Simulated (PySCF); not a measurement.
**How the method moves the HOMO and LUMO of `[Cl][GeH]1[CH2]C[CH2]1`**

Species: C3H7ClGe.
Structure used (PBE0-D3(BJ)/def2-SVP), in Å, numbered top down from 1:
```xyz
12
C3H7ClGe angstrom
Cl    -0.8985    1.1034   -2.8273
Ge    -0.8632    0.7464   -0.6840
C     -0.5396   -1.1058   -0.1056
C      0.5504   -0.5436    0.8429
C      0.8923    0.8262    0.2020
H     -2.0451    1.5343   -0.0909
H     -0.1079   -1.6734   -0.9442
H     -1.3376   -1.7039    0.3548
H      0.1245   -0.3881    1.8474
H      1.4204   -1.2095    0.9685
H      1.1413    1.6456    0.8900
H      1.6864    0.7445   -0.5560
```

Basis pcSseg-1 throughout (PySCF), one geometry. Isolated species at its PBE0-D3(BJ)/def2-SVP geometry (one conformer only). The calculation is non-relativistic, for germanium too.

Q: How do the orbital energies, the gap and the dipole change with the method?

A: 
```csv
method,kind,HOMO (eV),LUMO (eV),gap (eV),μ (D),SCF cycles
BLYP,GGA,-6.58,-0.73,5.85,2.43,13
B97-D,GGA,-6.73,-0.79,5.94,2.52,12
PBE,GGA,-6.75,-0.84,5.92,2.47,12
OPBE,GGA,-6.77,-0.65,6.11,2.50,12
KT2,GGA,-6.85,-0.96,5.89,2.46,12
KT3,GGA,-6.85,-0.84,6.02,2.43,12
BP86,GGA,-6.86,-0.97,5.90,2.51,12
LDA,LDA,-6.88,-1.10,5.78,2.54,13
B3LYP,global hybrid,-7.76,-0.15,7.60,2.51,11
B97-2,global hybrid,-7.77,0.04,7.81,2.56,11
PBE0,global hybrid,-8.01,0.09,8.11,2.55,11
mPW1PW91,global hybrid,-8.04,0.07,8.11,2.57,11
BHandHLYP,global hybrid,-9.12,1.10,10.22,2.57,10
CAM-B3LYP,range-separated hybrid,-9.32,1.16,10.48,2.53,10
wB97X-D,range-separated hybrid,-9.86,1.82,11.69,2.59,11
LC-wPBE,range-separated hybrid,-10.70,2.34,13.05,2.59,12
HF,Hartree–Fock,-10.87,3.63,14.50,2.65,10
```

The HOMO spans 4.28 eV, from BLYP down to HF, and the gap runs from 5.78 eV (LDA) to 14.50 eV (HF). Over the methods BLYP (0 %), B97-D (0 %), PBE (0 %), OPBE (0 %), KT2 (0 %), KT3 (0 %), BP86 (0 %), LDA (0 %), B3LYP (20 %), B97-2 (21 %), PBE0 (25 %), mPW1PW91 (25 %), BHandHLYP (50 %), HF (100 %), a straight line through the gap against the share of exact exchange rises by 0.86 eV for each 10 % (correlation coefficient 0.999). The dipole ranges from 2.43 D (KT3) to 2.65 D (HF). This basis has no diffuse functions.

Cost: 17 timed runs behind this (inputs of 12 atoms) took 8.1 to 28 s of wall time each (median 20 s), on one thread of Arm Neoverse V1. For example: HF/pcSseg-1 NMR shielding, 8.1 s; PBE0/pcSseg-1 NMR shielding, 14 s; LDA/pcSseg-1 NMR shielding, 18 s; BP86/pcSseg-1 NMR shielding, 21 s; B97-D/pcSseg-1 NMR shielding, 21 s; LC-wPBE/pcSseg-1 NMR shielding, 28 s. Each time covers all that its run computed. The hosts were shared with other jobs.
